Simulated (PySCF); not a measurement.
# How methods differ on the ionisation energy of Ds¹⁰⁵⁺

Ds¹⁰⁵⁺ [He] 2s2 2p1 [2p1/2^1, M_J = 1/2] → Ds¹⁰⁶⁺ [He] 2s2, as a difference of total energies. Computed with PySCF 2.14 in an even-tempered Gaussian basis (15 s from 130 bohr⁻², ratio 2.4; 14 p from 170 bohr⁻², ratio 2.4; 5 d from 520 bohr⁻², ratio 2.6; 4 f from 780 bohr⁻², ratio 2.6), with the two-component X2C-1e Hamiltonian. Correlated levels: nothing frozen; the 24 highest virtual spinors dropped. "Screened" scales the spin-orbit matrix elements by Boettger's factors to mimic the two-electron term; Breit and QED terms are absent.

```
                    method  ionisation energy (eV)
           GHF (spin-free)                 42660.0
          GMP2 (spin-free)                 42660.7
 GHF (screened spin-orbit)                 50713.9
GMP2 (screened spin-orbit)                 50710.0
```

How much does correlation contribute at GMP2 (screened spin-orbit)?

50710.0 − (50713.9) = -3.9 eV, measured against GHF (screened spin-orbit).

For this ion Breit and QED terms and the two-electron picture change, all absent here, outweigh the correlation shift from GHF to GMP2.

The spin-free rows lack the spin-orbit shift.

For comparison: 50700 ± 600 eV (theoretical estimate listed by NIST; NIST Atomic Spectra Database, ionization energies).
